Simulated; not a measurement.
Cf2+, configuration [Rn] 5f10.

Method: scalar-relativistic Kohn-Sham, LB94 model potential, spin-unpolarised, spherical densities, finite nucleus; Fermi nuclear charge, rms radius 5.84 fm (estimated from 0.836 A^(1/3) + 0.57 fm); computed with a radial shooting solver on a logarithmic mesh with Libxc functionals.

Energy parts (eV):
kinetic: 1085296.50
electron-nucleus: -2296249.24
Hartree: 329752.71
(The LB94 potential has no energy functional, so no total or exchange-correlation energy is given.)

Orbitals (lengths in bohr, moments of r in powers of bohr; r(90%) holds 90 % of the orbital's charge):
[
 {"orbital": "1s", "occ.": "2", "eigenvalue (eV)": "-135913.0", "r(90%)": "0.0231", "<1/r>": "138.2"},
 {"orbital": "2s", "occ.": "2", "eigenvalue (eV)": "-26088.18", "r(90%)": "0.0813", "<1/r>": "32.62"},
 {"orbital": "2p", "occ.": "6", "eigenvalue (eV)": "-21172.28", "r(90%)": "0.0807", "<1/r>": "26.25"},
 {"orbital": "3s", "occ.": "2", "eigenvalue (eV)": "-6740.673", "r(90%)": "0.197", "<1/r>": "11.94"},
 {"orbital": "3p", "occ.": "6", "eigenvalue (eV)": "-5396.408", "r(90%)": "0.209", "<1/r>": "10.18"},
 {"orbital": "3d", "occ.": "10", "eigenvalue (eV)": "-4338.640", "r(90%)": "0.197", "<1/r>": "9.372"},
 {"orbital": "4s", "occ.": "2", "eigenvalue (eV)": "-1795.605", "r(90%)": "0.413", "<1/r>": "5.221"},
 {"orbital": "4p", "occ.": "6", "eigenvalue (eV)": "-1359.163", "r(90%)": "0.452", "<1/r>": "4.514"},
 {"orbital": "4d", "occ.": "10", "eigenvalue (eV)": "-957.0894", "r(90%)": "0.478", "<1/r>": "4.079"},
 {"orbital": "4f", "occ.": "14", "eigenvalue (eV)": "-544.9618", "r(90%)": "0.483", "<1/r>": "3.749"},
 {"orbital": "5s", "occ.": "2", "eigenvalue (eV)": "-424.8402", "r(90%)": "0.828", "<1/r>": "2.425"},
 {"orbital": "5p", "occ.": "6", "eigenvalue (eV)": "-284.4869", "r(90%)": "0.946", "<1/r>": "2.061"},
 {"orbital": "5d", "occ.": "10", "eigenvalue (eV)": "-148.4679", "r(90%)": "1.12", "<1/r>": "1.724"},
 {"orbital": "6s", "occ.": "2", "eigenvalue (eV)": "-78.2227", "r(90%)": "1.85", "<1/r>": "1.027"},
 {"orbital": "6p", "occ.": "6", "eigenvalue (eV)": "-45.6480", "r(90%)": "2.38", "<1/r>": "0.7874"},
 {"orbital": "5f", "occ.": "10", "eigenvalue (eV)": "-25.8509", "r(90%)": "1.89", "<1/r>": "1.151"}
]

The highest occupied level is 5f at -25.851 eV. The density falls to 0.001 e/bohr^3 at r = 3.54 bohr. The electron density at the nucleus is 1.151e+07 e/bohr^3 (large components only). Summed over all electrons, <r^2> = 53.36 bohr^2, which gives a Langevin (diamagnetic) susceptibility term of -42.3 x 10^-6 cm^3/mol.

Run time: the calculation behind this needed 0.77 s of wall time on one thread (processor not recorded).
